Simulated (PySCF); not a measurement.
Structure from NMR data

The spectra below were simulated for a compound C$_{5}$H$_{11}$ClSi.

1H NMR (400 MHz, computed): δ 6.31 (br s, 1H), 6.06 (br s, 1H), 4.23 (d, 2H), 1.47 (m, 1H), 1.13 (d, 6H).

13C{1H} NMR (computed): δ 153.5 (C), 136.3 (CH2), 20.4 (CH3), 15.4 (CH).

- geometry from GFN2-xTB
- GIAO PBE0/pcSseg-1 shieldings
- run in PySCF
- gas phase, relativity neglected, rapidly exchanging positions averaged, one computed conformer

References, each an isolated molecule treated in the same way: 1H (σref 31.72), 13C (σref 186.93) vs TMS.

Question: Which candidate is it?
A. C=C(Cl)[SiH2]C(C)C
B. [SiH3]C/C=C/CCCl
C. CC(C)[SiH2]/C=C/Cl

Answer: A. 

Rings plus π bonds: 1 (no ring in the answer). 4 carbon signals for 5 carbons: some carbons are equivalent by symmetry or fast rotation. Carbon types of the structure: 1 × C, 1 × CH, 1 × CH2, 2 × CH3, leaving 2 H on heteroatoms. δC 153.5: fully substituted alkene carbon; the olefinic region. δC 136.3: terminal =CH2 carbon; an sp2 carbon of a C=C bond. δC 20.4: methyl carbon; a saturated carbon with 1 carbon neighbour and no heteroatom attached. δH 6.31, 6.06: hydrogen on a terminal =CH2 carbon; olefinic region. δH 1.47: hydrogen on an sp3 CH bonded to Si.

The others: [SiH3]C/C=C/CCCl would give 5 carbon signals, not 4; CC(C)[SiH2]/C=C/Cl has carbons computed at 147.0, 130.9, 20.4, 17.1, with a different DEPT pattern.

Carbons that carry Cl, above all several Cl atoms, come out too deshielded, partly because spin–orbit coupling is missing. Shifts are as computed. Against solution values, carbons near 30 ppm lie about +3 ppm off and those near 130 ppm about +5 ppm; carbons on Cl a further +6 ppm. Of 1309 compounds with measured shifts, 239 miss one by over three times the rms of a fit or turn the order of signals round; such compounds aren't used in these exercises. Multiplicities follow the n + 1 count of equivalent neighbours, as no J values were calculated; m marks all less simple cases, F and P coupling included.

Timing: 3 timed runs behind this (PBE0/pcSseg-1 NMR shielding; inputs of 18 atoms) needed 28 to 57 s of wall time each, on one thread of various Arm Neoverse and Intel Xeon processors. The hosts were shared with other jobs.
